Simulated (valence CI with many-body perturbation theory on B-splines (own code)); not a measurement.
The numbers below are computed, except where a source is named.
# Sensitivity of CI+MBPT for Fl⁷⁴⁺

Method: relativistic CI+MBPT: four valence electrons over a frozen Dirac-Fock core [Kr], a basis of 6 s, 6 p, 5 d, 5 f, 1 g functions for each j, with the one-electron correlation potential Σ1 (screened to all orders), the two-electron term Σ2, the three-electron term Σ3, Breit, model QED; selected single and double excitations, second order for the rest, scaled by the run's own slope (own B-spline code, finite nucleus).

The last digits are not significant, and no measured levels were compared; by estimate large intervals hold to a few tenths of a per cent, small ones and those within an open d or f shell to about a per cent. The list stops below the first excitations out of the core. Only levels of the ground parity were solved; by the run's estimate the other parity begins above the list, which can be wrong where configurations are misplaced. The start configuration was taken from a lighter ion of the sequence.

The reference run has the lowest level (4d3/2^4) J=0 and an ionisation energy of 5884.31 eV. Its largest variational space holds 7059 state functions.

Levels are named by their leading jj configuration (3d3/2^4 stands for four electrons in 3d with j = 3/2), which in mixed levels can hold well under half, so a name can repeat and another be missing.

Changed runs:
A. highest l with Σ1, explicit Σ2 and valence Breit (higher l get mean screening factors) 3 → 2; lowest core n in screening and Σ2 2 → 3
B. core polarisation of operators on → off
C. lowest core n in screening and Σ2 2 → 3
D. start configuration 4d4 → 4s4 (bad on purpose)

Excitation energies of the reference run in cm⁻¹, and shifts in cm⁻¹:

```
                 Level  Reference      A  B        C
   (4d3/2^3 4d5/2) J=1    1342770   -145  0      +11
   (4d3/2^3 4d5/2) J=4    1414590    +92  0      +21
   (4d3/2^3 4d5/2) J=2    1439460   +142  0      +13
   (4d3/2^3 4d5/2) J=3    1455090   +199  0      +22
Ionisation energy (eV)    5884.31  -0.07  0  +0.0057
```

No effect on these energies: B.

Run D: It gave no result: a shell was given more electrons than it holds. The program said: "a valence shell holds more than 4l+2 electrons".

Time and hardware: 4 of the runs behind this took 19 to 35 s of wall time each, on one thread of Arm Neoverse V1. The hosts were shared with other jobs, which can slow a run.
